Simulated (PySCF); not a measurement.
Compounds:
1. SMILES C(C(NC)=O)COC, C5H11NO2
2. `N[Si]1(N)CC[C@@H]1C=O`, C4H10N2OSi
3. SMILES CC(C)OC(=O)[SiH2]O[SiH3], C4H12O3Si2
4. `C(=N/[H])/C#CCF`, C4H4FN
5. `InChI=1S/C6H8N2/c1-4-7-8(5-1)6-2-3-6/h1,4-6H,2-3H2`
6. `C(C(=C)F)[SiH2]F`, C3H6F2Si
7. `C=NCC1(C#N)CC1`, C6H8N2

All values are calculated (PySCF): GIAO PBE0/pcSseg-1 shieldings, coordinates at the GFN2-xTB level. Gas phase, one conformer, non-relativistic, one averaged value for each set of equivalent atoms.

δ = σ(ref) − σ, references computed at the same level: ¹H and ¹³C against TMS. Acid and N–H amide carbonyl carbons lie up to 10 ppm further downfield in solution (hydrogen bonding). Shifts are as computed. Against solution values, carbons near 30 ppm lie about +3 ppm off and those near 130 ppm about +5 ppm. Of 1211 compounds with measured shifts, 218 miss one by over three times the rms of a fit or turn the order of signals round; such compounds aren't used in these exercises. OH and NH positions are gas-phase values without hydrogen bonding to other molecules.

**Question.** Which show a ¹H signal above 9 ppm from a carbon-bound hydrogen?

**Answer.** 2 (9.98: hydrogen on an aldehyde carbonyl carbon).

**Question.** Which show a ¹³C signal above 185 ppm?

**Answer.** 2 (206.5: aldehyde carbonyl carbon); 3 (189.4: carbonyl carbon).

**Question.** Which give exactly 3 ¹³C signals?

**Answer.** 3 (δ 189.4, 67.8, 23.9); 6 (δ 172.9, 95.4, 25.9).

Timing: 7 timed runs behind this (PBE0/pcSseg-1 NMR shielding; inputs of 10 to 21 atoms) took 9 to 88 s of wall time each (median 42 s), on one thread of various Arm Neoverse and Intel Xeon processors (where recorded). Some hosts were shared with other jobs, which can slow a run.
